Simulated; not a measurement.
Values are calculated unless marked as measured or tabulated.
The calcium ion Ca2+, configuration [Ar] (the NIST ground configuration).

Code: a radial shooting solver on a logarithmic mesh with Libxc functionals. Model: scalar-relativistic Kohn-Sham, PBE, spin-polarised, spherical densities, point nucleus.

Energy parts (eV):
| part | energy |
|---|---|
| total | -18494.461 |
| kinetic | 18620.878 |
| electron-nucleus | -43651.168 |
| Hartree | 7506.297 |
| exchange-correlation | -970.468 |

Orbitals (lengths in bohr, moments of r in powers of bohr):
orbital  occ.  eigenvalue (eV)   <1/r>
1s          2        -3964.966   19.74
2s          2        -429.8280   4.047
2p          6        -350.2035   3.950
3s          2         -62.2360   1.213
3p          6         -43.0597   1.085
3d          0         -15.9333  0.7544

The highest occupied level is 3p at -43.060 eV. Summed over all electrons, <r^2> = 15.34 bohr^2, which gives a Langevin (diamagnetic) susceptibility term of -12.2 x 10^-6 cm^3/mol.

Time and hardware: the run behind this needed 0.16 s on one thread (processor not recorded).
